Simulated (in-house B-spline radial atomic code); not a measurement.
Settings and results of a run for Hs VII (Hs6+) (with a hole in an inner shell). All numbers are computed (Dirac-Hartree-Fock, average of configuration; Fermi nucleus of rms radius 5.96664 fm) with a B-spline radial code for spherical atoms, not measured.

Command:
```bash
python run_scf.py task.json out
```
Settings (nuclear radius in fm, mass in u):
```
Z                108
configuration    1s2 2s2 2p6 3s1 3p6 3d10 4s2 4p6 4d10 4f14 5s2 5p6 5d10 5f14 6s2 6p6 6d3
hamiltonian      dirac
method           hf
spin_polarised   False
nucleus          fermi
rms_radius       5.96664
atomic_mass      269.13365
speed_of_light   137.035999084
```

Output (hartree, bohr):
```
 radial grid: 68 intervals, B-splines of order 8, outer radius 28.6567 bohr

 iter        energy (Eh)    residual
    1      -42464.153809    3.35e+00
    2      -42479.188847    6.28e-01
    3      -42486.517978    1.44e-01
    4      -42486.794938    7.11e-02
    5      -42486.819661    1.57e-02
    6      -42486.821840    4.39e-03
    7      -42486.822157    6.86e-04
    8      -42486.822162    1.13e-04
    9      -42486.822162    4.08e-06
   10      -42486.822162    2.83e-07

 total energy                    -42486.82216
 kinetic                           58111.1016
 electron-nucleus                -114980.3850
 electron-electron                 14382.4612

 first-order corrections (not in the total)
   Gaunt                            75.8030
   retardation                      -7.7488
   frequency dependence             -2.1861
   self-energy                      70.4354
   Uehling                         -23.3446
   Wichmann-Kroll                    1.4442
   recoil                            0.0435

 orbital      occ     eigenvalue          <r>       <r^2>       <1/r>       r_max    small
 1s1/2      2.000     -6422.3108    0.0105176 0.000160025     169.811    0.005813  1.88e-01
 2s1/2      2.000     -1296.2593    0.0431837   0.0022885     44.8558     0.03713  4.58e-02
 2p1/2      2.000     -1258.6830    0.0339012  0.00150012     45.1833     0.02485  4.63e-02
 2p3/2      4.000      -933.3538    0.0465278  0.00264487     27.5282     0.03611  3.60e-02
 3s1/2      1.000      -352.0762     0.113834   0.0150281     15.8919      0.1063  1.61e-02
 3p1/2      2.000      -333.5354     0.105424   0.0131433     15.9021     0.09699  1.62e-02
 3p3/2      4.000      -254.5581     0.127817    0.019057     11.1998      0.1188  1.31e-02
 3d3/2      4.000      -227.9683     0.109166   0.0139998     11.0881     0.09009  1.30e-02
 3d5/2      6.000      -213.8834     0.115368   0.0155091     10.3326     0.09553  1.23e-02
 4s1/2      2.000      -102.7631     0.243192   0.0670338     6.84137      0.2348  6.29e-03
 4p1/2      2.000       -94.3421     0.239139   0.0653282      6.7216      0.2291  6.16e-03
 4p3/2      4.000       -71.7300     0.279341   0.0887695     5.15169      0.2685  5.04e-03
 4d3/2      4.000       -58.5029     0.270878   0.0845573     4.98014      0.2543  4.80e-03
 4d5/2      6.000       -54.6681      0.28197   0.0913952     4.70951      0.2649  4.55e-03
 4f5/2      6.000       -37.2584     0.260818   0.0785067     4.49642      0.2169  4.20e-03
 4f7/2      8.000       -36.1360     0.266017   0.0815155     4.39477      0.2214  4.10e-03
 5s1/2      2.000       -28.5324     0.487303    0.265666      3.1101      0.4702  2.27e-03
 5p1/2      2.000       -24.7492     0.497068    0.277648     2.99937      0.4757  2.15e-03
 5p3/2      4.000       -18.4924     0.576651    0.373191     2.40549        0.55  1.72e-03
 5d3/2      4.000       -12.8557     0.614837    0.428521      2.1978      0.5711  1.48e-03
 5d5/2      6.000       -11.9179     0.640057    0.464058     2.08789      0.5933  1.38e-03
 5f5/2      6.000        -5.2031     0.755772    0.664149     1.71286      0.6464  9.75e-04
 5f7/2      8.000        -5.0143     0.773398     0.69567     1.66932      0.6595  9.35e-04
 6s1/2      2.000        -7.3121      1.01538     1.14886     1.36651      0.9501  6.44e-04
 6p1/2      2.000        -5.9005      1.08087     1.30579     1.27001      0.9998  5.70e-04
 6p3/2      4.000        -4.5638      1.28167     1.83069     1.01897       1.179  4.07e-04
 6d3/2      1.200        -2.9389      1.56325     2.74231    0.820428       1.394  2.72e-04
 6d5/2      1.800        -2.8304      1.63162     2.98132    0.779331       1.459  2.47e-04
```

Time taken, with all properties: 1.4 s on 1 thread of Arm Neoverse V2, on a shared host.

For the Dirac Hamiltonian the kinetic term is c α·p + (β - 1)c².
